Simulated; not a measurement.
Values are calculated unless marked as measured or tabulated.
Th+, 89 electrons, occupied as [Rn] 6d3 (not the ground configuration). Level of theory: scalar-relativistic Kohn-Sham, r2SCAN, spin-unpolarised, spherical densities, finite nucleus; meta-GGA in the generalised Kohn-Sham scheme; Fermi nuclear charge, rms radius 5.7848 fm (a radial shooting solver on a logarithmic mesh with Libxc functionals). Some entries of the table are withheld. Estimate them.

orbital  occ.  eigenvalue (hartree)  <1/r> (bohr^-1)  <r> (bohr)
1s          2             -4043.942            117.9     0.01410
2s          2             -751.3634            27.80     0.05922
2p          6             -629.0958            23.49     0.05487
3s          2             -188.9777            10.28      0.1526
3p          6             -154.7076            9.053      0.1564
3d         10             -123.8077            8.411      0.1423
4s          2             -47.95398            4.468      0.3317
4p          6             -36.70579            3.957      0.3561
4d         10             -24.95279            3.571      0.3705
4f         14             -12.39103            3.219      0.3704
5s          2                   (1)            1.985      0.6993
5p          6                   (2)            1.721      0.7853
5d         10              -3.57102              (3)      0.9286
6s          2              -1.88963           0.8485       1.549
6p          6              -1.05721           0.6832       1.887
6d          3              -0.27995           0.4290       2.990

Answer. 
(1) 5s eigenvalue (hartree): -10.73167
(2) 5p eigenvalue (hartree): -7.30970
(3) 5d <1/r> (bohr^-1): 1.421

Run time: the calculation behind this took 0.17 s on one thread (processor not recorded).
